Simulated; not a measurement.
# Molecular dynamics of CH9NOSi2

Input:

```yaml
crystal:
  periodic: [false, false, false]
  atoms:
    - { symbol: Si, position_ang: [0.107183, -0.057642, 0.180284] }
    - { symbol: H, position_ang: [0.096185, 0.020588, 1.663276] }
    - { symbol: Si, position_ang: [2.261856, 0.081471, -0.762267] }
    - { symbol: H, position_ang: [3.07648, -1.109856, -0.414745] }
    - { symbol: H, position_ang: [2.161496, 0.171781, -2.243501] }
    - { symbol: H, position_ang: [2.972695, 1.292837, -0.275195] }
    - { symbol: "N", position_ang: [-0.866251, 1.25757, -0.349332] }
    - { symbol: H, position_ang: [-1.608638, 1.637011, 0.204056] }
    - { symbol: H, position_ang: [-0.94378, 1.525737, -1.310384] }
    - { symbol: O, position_ang: [-0.446126, -1.552985, -0.272053] }
    - { symbol: C, position_ang: [-1.661688, -2.143702, 0.05957] }
    - { symbol: H, position_ang: [-1.761082, -2.280226, 1.141086] }
    - { symbol: H, position_ang: [-2.508995, -1.545751, -0.288912] }
    - { symbol: H, position_ang: [-1.718536, -3.123532, -0.412783] }
basis:
  gaussian: { orbitals: def2-SVP }
hamiltonian:
  xc: hf
md:
  timestep: 0.5
  n_steps: 150
  ensemble: nvt_nose_hoover
  temperature: 300.0
  initial_velocities: maxwell_boltzmann
  seed: 336442
```

Launched with:

```bash
$ dft run input.yaml --threads 2 --pin off --max-ram 3072MiB --backend cpu --events-out ev --progress --plain --runs-dir out
```

It starts from a relaxed structure.

Output, in part (one step line in 2, the closing report, with atoms numbered from 0):

```
md step     0: t =     0.00 fs  T =   300.0 K  F+E_penalty+E_count = -20409.25098039 eV  E_kin = 0.465336 eV  conserved = -20408.78564439 eV  (31 SCF iters)
md step     2: t =     1.00 fs  T =   269.4 K  F+E_penalty+E_count = -20409.20277293 eV  E_kin = 0.417901 eV  conserved = -20408.78487310 eV  (32 SCF iters)
md step     4: t =     2.00 fs  T =   205.0 K  F+E_penalty+E_count = -20409.10155503 eV  E_kin = 0.318020 eV  conserved = -20408.78354467 eV  (33 SCF iters)
md step     6: t =     3.00 fs  T =   155.1 K  F+E_penalty+E_count = -20409.02365275 eV  E_kin = 0.240588 eV  conserved = -20408.78309758 eV  (25 SCF iters)
md step     8: t =     4.00 fs  T =   138.3 K  F+E_penalty+E_count = -20408.99788605 eV  E_kin = 0.214465 eV  conserved = -20408.78349466 eV  (25 SCF iters)
md step    10: t =     5.00 fs  T =   141.8 K  F+E_penalty+E_count = -20409.00370099 eV  E_kin = 0.220011 eV  conserved = -20408.78382563 eV  (26 SCF iters)
md step    12: t =     6.00 fs  T =   152.6 K  F+E_penalty+E_count = -20409.02031315 eV  E_kin = 0.236655 eV  conserved = -20408.78388320 eV  (26 SCF iters)
md step    14: t =     7.00 fs  T =   166.4 K  F+E_penalty+E_count = -20409.04172023 eV  E_kin = 0.258045 eV  conserved = -20408.78402278 eV  (26 SCF iters)
md step    16: t =     8.00 fs  T =   177.0 K  F+E_penalty+E_count = -20409.05839180 eV  E_kin = 0.274503 eV  conserved = -20408.78439121 eV  (33 SCF iters)
md step    18: t =     9.00 fs  T =   171.7 K  F+E_penalty+E_count = -20409.05017818 eV  E_kin = 0.266321 eV  conserved = -20408.78454051 eV  (33 SCF iters)
md step    20: t =    10.00 fs  T =   147.2 K  F+E_penalty+E_count = -20409.01147931 eV  E_kin = 0.228318 eV  conserved = -20408.78403199 eV  (33 SCF iters)
md step    22: t =    11.00 fs  T =   122.9 K  F+E_penalty+E_count = -20408.97299850 eV  E_kin = 0.190687 eV  conserved = -20408.78335885 eV  (25 SCF iters)
md step    24: t =    12.00 fs  T =   123.6 K  F+E_penalty+E_count = -20408.97373466 eV  E_kin = 0.191647 eV  conserved = -20408.78331883 eV  (26 SCF iters)
md step    26: t =    13.00 fs  T =   150.7 K  F+E_penalty+E_count = -20409.01618800 eV  E_kin = 0.233697 eV  conserved = -20408.78395208 eV  (33 SCF iters)
md step    28: t =    14.00 fs  T =   180.5 K  F+E_penalty+E_count = -20409.06284186 eV  E_kin = 0.279987 eV  conserved = -20408.78462333 eV  (33 SCF iters)
md step    30: t =    15.00 fs  T =   187.2 K  F+E_penalty+E_count = -20409.07288618 eV  E_kin = 0.290310 eV  conserved = -20408.78471142 eV  (33 SCF iters)
md step    32: t =    16.00 fs  T =   165.9 K  F+E_penalty+E_count = -20409.03899956 eV  E_kin = 0.257306 eV  conserved = -20408.78420213 eV  (33 SCF iters)
md step    34: t =    17.00 fs  T =   135.1 K  F+E_penalty+E_count = -20408.99025518 eV  E_kin = 0.209583 eV  conserved = -20408.78351607 eV  (25 SCF iters)
md step    36: t =    18.00 fs  T =   121.0 K  F+E_penalty+E_count = -20408.96769712 eV  E_kin = 0.187721 eV  conserved = -20408.78312483 eV  (25 SCF iters)
md step    38: t =    19.00 fs  T =   138.2 K  F+E_penalty+E_count = -20408.99429624 eV  E_kin = 0.214372 eV  conserved = -20408.78340560 eV  (25 SCF iters)
md step    40: t =    20.00 fs  T =   175.4 K  F+E_penalty+E_count = -20409.05239655 eV  E_kin = 0.272053 eV  conserved = -20408.78425846 eV  (33 SCF iters)
md step    42: t =    21.00 fs  T =   201.1 K  F+E_penalty+E_count = -20409.09227587 eV  E_kin = 0.311917 eV  conserved = -20408.78482581 eV  (32 SCF iters)
md step    44: t =    22.00 fs  T =   194.3 K  F+E_penalty+E_count = -20409.08091119 eV  E_kin = 0.301395 eV  conserved = -20408.78458531 eV  (33 SCF iters)
md step    46: t =    23.00 fs  T =   163.0 K  F+E_penalty+E_count = -20409.03123993 eV  E_kin = 0.252784 eV  conserved = -20408.78408669 eV  (33 SCF iters)
md step    48: t =    24.00 fs  T =   126.8 K  F+E_penalty+E_count = -20408.97429468 eV  E_kin = 0.196622 eV  conserved = -20408.78377771 eV  (25 SCF iters)
md step    50: t =    25.00 fs  T =   100.2 K  F+E_penalty+E_count = -20408.93248021 eV  E_kin = 0.155476 eV  conserved = -20408.78349886 eV  (25 SCF iters)
md step    52: t =    26.00 fs  T =    94.7 K  F+E_penalty+E_count = -20408.92344056 eV  E_kin = 0.146957 eV  conserved = -20408.78333106 eV  (25 SCF iters)
md step    54: t =    27.00 fs  T =   116.2 K  F+E_penalty+E_count = -20408.95646326 eV  E_kin = 0.180198 eV  conserved = -20408.78351818 eV  (26 SCF iters)
md step    56: t =    28.00 fs  T =   156.5 K  F+E_penalty+E_count = -20409.01910060 eV  E_kin = 0.242789 eV  conserved = -20408.78412077 eV  (33 SCF iters)
md step    58: t =    29.00 fs  T =   191.4 K  F+E_penalty+E_count = -20409.07313852 eV  E_kin = 0.296839 eV  conserved = -20408.78485432 eV  (32 SCF iters)
md step    60: t =    30.00 fs  T =   192.4 K  F+E_penalty+E_count = -20409.07405116 eV  E_kin = 0.298481 eV  conserved = -20408.78497722 eV  (32 SCF iters)
md step    62: t =    31.00 fs  T =   155.0 K  F+E_penalty+E_count = -20409.01435171 eV  E_kin = 0.240377 eV  conserved = -20408.78417183 eV  (33 SCF iters)
md step    64: t =    32.00 fs  T =   109.2 K  F+E_penalty+E_count = -20408.94160157 eV  E_kin = 0.169322 eV  conserved = -20408.78308804 eV  (25 SCF iters)
md step    66: t =    33.00 fs  T =    95.3 K  F+E_penalty+E_count = -20408.91936570 eV  E_kin = 0.147860 eV  conserved = -20408.78279871 eV  (25 SCF iters)
md step    68: t =    34.00 fs  T =   124.4 K  F+E_penalty+E_count = -20408.96473050 eV  E_kin = 0.193018 eV  conserved = -20408.78355420 eV  (25 SCF iters)
md step    70: t =    35.00 fs  T =   169.5 K  F+E_penalty+E_count = -20409.03468944 eV  E_kin = 0.262941 eV  conserved = -20408.78436905 eV  (33 SCF iters)
md step    72: t =    36.00 fs  T =   199.5 K  F+E_penalty+E_count = -20409.08039012 eV  E_kin = 0.309484 eV  conserved = -20408.78453830 eV  (33 SCF iters)
md step    74: t =    37.00 fs  T =   205.4 K  F+E_penalty+E_count = -20409.08832041 eV  E_kin = 0.318656 eV  conserved = -20408.78442955 eV  (33 SCF iters)
md step    76: t =    38.00 fs  T =   191.3 K  F+E_penalty+E_count = -20409.06514914 eV  E_kin = 0.296790 eV  conserved = -20408.78425413 eV  (33 SCF iters)
md step    78: t =    39.00 fs  T =   166.6 K  F+E_penalty+E_count = -20409.02525339 eV  E_kin = 0.258388 eV  conserved = -20408.78379856 eV  (33 SCF iters)
md step    80: t =    40.00 fs  T =   149.2 K  F+E_penalty+E_count = -20408.99694145 eV  E_kin = 0.231389 eV  conserved = -20408.78341855 eV  (33 SCF iters)
md step    82: t =    41.00 fs  T =   153.0 K  F+E_penalty+E_count = -20409.00219380 eV  E_kin = 0.237356 eV  conserved = -20408.78361910 eV  (27 SCF iters)
md step    84: t =    42.00 fs  T =   171.4 K  F+E_penalty+E_count = -20409.03012586 eV  E_kin = 0.265785 eV  conserved = -20408.78413960 eV  (33 SCF iters)
md step    86: t =    43.00 fs  T =   184.6 K  F+E_penalty+E_count = -20409.04980378 eV  E_kin = 0.286293 eV  conserved = -20408.78445956 eV  (33 SCF iters)
md step    88: t =    44.00 fs  T =   179.1 K  F+E_penalty+E_count = -20409.03999164 eV  E_kin = 0.277763 eV  conserved = -20408.78438085 eV  (33 SCF iters)
md step    90: t =    45.00 fs  T =   156.5 K  F+E_penalty+E_count = -20409.00344824 eV  E_kin = 0.242766 eV  conserved = -20408.78396413 eV  (33 SCF iters)
md step    92: t =    46.00 fs  T =   131.3 K  F+E_penalty+E_count = -20408.96297755 eV  E_kin = 0.203683 eV  conserved = -20408.78356255 eV  (33 SCF iters)
md step    94: t =    47.00 fs  T =   119.0 K  F+E_penalty+E_count = -20408.94276580 eV  E_kin = 0.184621 eV  conserved = -20408.78328827 eV  (25 SCF iters)
md step    96: t =    48.00 fs  T =   130.7 K  F+E_penalty+E_count = -20408.95984165 eV  E_kin = 0.202664 eV  conserved = -20408.78321454 eV  (25 SCF iters)
md step    98: t =    49.00 fs  T =   168.1 K  F+E_penalty+E_count = -20409.01721079 eV  E_kin = 0.260706 eV  conserved = -20408.78364462 eV  (33 SCF iters)
md step   100: t =    50.00 fs  T =   214.0 K  F+E_penalty+E_count = -20409.08784161 eV  E_kin = 0.331939 eV  conserved = -20408.78449782 eV  (33 SCF iters)
md step   102: t =    51.00 fs  T =   235.9 K  F+E_penalty+E_count = -20409.12067066 eV  E_kin = 0.365883 eV  conserved = -20408.78513472 eV  (33 SCF iters)
md step   104: t =    52.00 fs  T =   210.8 K  F+E_penalty+E_count = -20409.07964931 eV  E_kin = 0.326930 eV  conserved = -20408.78482831 eV  (33 SCF iters)
md step   106: t =    53.00 fs  T =   152.1 K  F+E_penalty+E_count = -20408.98602944 eV  E_kin = 0.235959 eV  conserved = -20408.78361731 eV  (33 SCF iters)
md step   108: t =    54.00 fs  T =   105.8 K  F+E_penalty+E_count = -20408.91225865 eV  E_kin = 0.164120 eV  conserved = -20408.78270590 eV  (25 SCF iters)
md step   110: t =    55.00 fs  T =   106.0 K  F+E_penalty+E_count = -20408.91201548 eV  E_kin = 0.164400 eV  conserved = -20408.78303233 eV  (25 SCF iters)
md step   112: t =    56.00 fs  T =   141.9 K  F+E_penalty+E_count = -20408.96758913 eV  E_kin = 0.220041 eV  conserved = -20408.78400524 eV  (32 SCF iters)
md step   114: t =    57.00 fs  T =   177.4 K  F+E_penalty+E_count = -20409.02182756 eV  E_kin = 0.275131 eV  conserved = -20408.78454248 eV  (33 SCF iters)
md step   116: t =    58.00 fs  T =   190.3 K  F+E_penalty+E_count = -20409.04008421 eV  E_kin = 0.295161 eV  conserved = -20408.78439605 eV  (33 SCF iters)
md step   118: t =    59.00 fs  T =   183.0 K  F+E_penalty+E_count = -20409.02673752 eV  E_kin = 0.283790 eV  conserved = -20408.78408933 eV  (33 SCF iters)
md step   120: t =    60.00 fs  T =   165.3 K  F+E_penalty+E_count = -20408.99764826 eV  E_kin = 0.256403 eV  conserved = -20408.78396160 eV  (33 SCF iters)
md step   122: t =    61.00 fs  T =   143.0 K  F+E_penalty+E_count = -20408.96144802 eV  E_kin = 0.221841 eV  conserved = -20408.78373756 eV  (33 SCF iters)
md step   124: t =    62.00 fs  T =   126.0 K  F+E_penalty+E_count = -20408.93335561 eV  E_kin = 0.195488 eV  conserved = -20408.78324437 eV  (25 SCF iters)
md step   126: t =    63.00 fs  T =   132.3 K  F+E_penalty+E_count = -20408.94165964 eV  E_kin = 0.205153 eV  conserved = -20408.78309163 eV  (25 SCF iters)
md step   128: t =    64.00 fs  T =   166.2 K  F+E_penalty+E_count = -20408.99346072 eV  E_kin = 0.257738 eV  conserved = -20408.78373880 eV  (33 SCF iters)
md step   130: t =    65.00 fs  T =   203.5 K  F+E_penalty+E_count = -20409.05034827 eV  E_kin = 0.315599 eV  conserved = -20408.78458548 eV  (33 SCF iters)
md step   132: t =    66.00 fs  T =   212.1 K  F+E_penalty+E_count = -20409.06195913 eV  E_kin = 0.329054 eV  conserved = -20408.78482158 eV  (33 SCF iters)
md step   134: t =    67.00 fs  T =   183.3 K  F+E_penalty+E_count = -20409.01463935 eV  E_kin = 0.284343 eV  conserved = -20408.78420435 eV  (33 SCF iters)
md step   136: t =    68.00 fs  T =   141.3 K  F+E_penalty+E_count = -20408.94681847 eV  E_kin = 0.219190 eV  conserved = -20408.78316774 eV  (33 SCF iters)
md step   138: t =    69.00 fs  T =   125.2 K  F+E_penalty+E_count = -20408.92006005 eV  E_kin = 0.194198 eV  conserved = -20408.78273708 eV  (33 SCF iters)
md step   140: t =    70.00 fs  T =   150.6 K  F+E_penalty+E_count = -20408.95883897 eV  E_kin = 0.233656 eV  conserved = -20408.78346641 eV  (33 SCF iters)
md step   142: t =    71.00 fs  T =   191.0 K  F+E_penalty+E_count = -20409.02066834 eV  E_kin = 0.296199 eV  conserved = -20408.78455236 eV  (33 SCF iters)
md step   144: t =    72.00 fs  T =   205.3 K  F+E_penalty+E_count = -20409.04104257 eV  E_kin = 0.318384 eV  conserved = -20408.78486734 eV  (32 SCF iters)
md step   146: t =    73.00 fs  T =   179.7 K  F+E_penalty+E_count = -20408.99863890 eV  E_kin = 0.278690 eV  conserved = -20408.78423179 eV  (33 SCF iters)
md step   148: t =    74.00 fs  T =   135.3 K  F+E_penalty+E_count = -20408.92732844 eV  E_kin = 0.209853 eV  conserved = -20408.78345262 eV  (33 SCF iters)
md step   150: t =    75.00 fs  T =   100.9 K  F+E_penalty+E_count = -20408.87235088 eV  E_kin = 0.156482 eV  conserved = -20408.78311646 eV  (36 SCF iters)
Total energy: -20408.87235088 eV, -750.0122252643 hartree
Atom 0 at     0.069675    -0.051425     0.180788 Å, force     0.989321     1.169066    -0.233042 eV/Å
Atom 1 at     0.056088     0.037260     1.638377 Å, force     0.121820     0.012464     0.512602 eV/Å
Atom 2 at     2.293661     0.088954    -0.783865 Å, force    -0.155879    -2.077253    -0.551643 eV/Å
Atom 3 at     2.862713    -1.324088    -1.210893 Å, force    -0.757285     1.192991     0.463672 eV/Å
Atom 4 at     2.431662     0.909309    -1.984401 Å, force    -0.313410     0.385535    -0.441880 eV/Å
Atom 5 at     3.273067     0.600103     0.128956 Å, force     0.601934     0.475957     0.916116 eV/Å
Atom 6 at    -0.870257     1.258863    -0.382837 Å, force    -0.461426     1.338568    -1.163593 eV/Å
Atom 7 at    -1.779204     1.527136    -0.060959 Å, force    -0.035997    -0.352436     0.565423 eV/Å
Atom 8 at    -0.722006     1.832280    -1.209994 Å, force     0.431301    -0.802549     0.447029 eV/Å
Atom 9 at    -0.475302    -1.516732    -0.195382 Å, force    -0.156046    -1.337623    -0.516057 eV/Å
Atom 10 at    -1.638259    -2.209160     0.074514 Å, force    -1.209705     1.021842    -0.367514 eV/Å
Atom 11 at    -1.917854    -2.188072     1.124312 Å, force     0.186028     0.010010     0.366287 eV/Å
Atom 12 at    -2.504945    -1.771191    -0.476509 Å, force     0.609410    -0.317630     0.231232 eV/Å
Atom 13 at    -1.535224    -3.229240    -0.227681 Å, force     0.149933    -0.718942    -0.228632 eV/Å
Dipole moment:    -0.576059     0.161245     0.024448 e Å
```

The run went to its last step. The conserved energy stayed within 0.21 meV per atom of its start (net change 0.18 meV per atom), so the integration is sound. The mean temperature of the second half is 46 % below the set value. A run of 0.075 ps of so small a system gives no equilibrium averages.

The same pairs are bonded in the first frame and the last. Pairs count as bonded within 1.25 times the sum of covalent radii (0.12 Å more for H–H).

Last frame:

```xyz
14
Properties=species:S:1:pos:R:3
Si 0.070 -0.051 0.181
H 0.056 0.037 1.638
Si 2.294 0.089 -0.784
H 2.863 -1.324 -1.211
H 2.432 0.909 -1.984
H 3.273 0.600 0.129
N -0.870 1.259 -0.383
H -1.779 1.527 -0.061
H -0.722 1.832 -1.210
O -0.475 -1.517 -0.195
C -1.638 -2.209 0.074
H -1.918 -2.188 1.124
H -2.505 -1.771 -0.476
H -1.535 -3.229 -0.228
```

Run time: 7.5 min on 2 threads of Arm Neoverse N1 (shared host), peak memory 0.27 GiB.
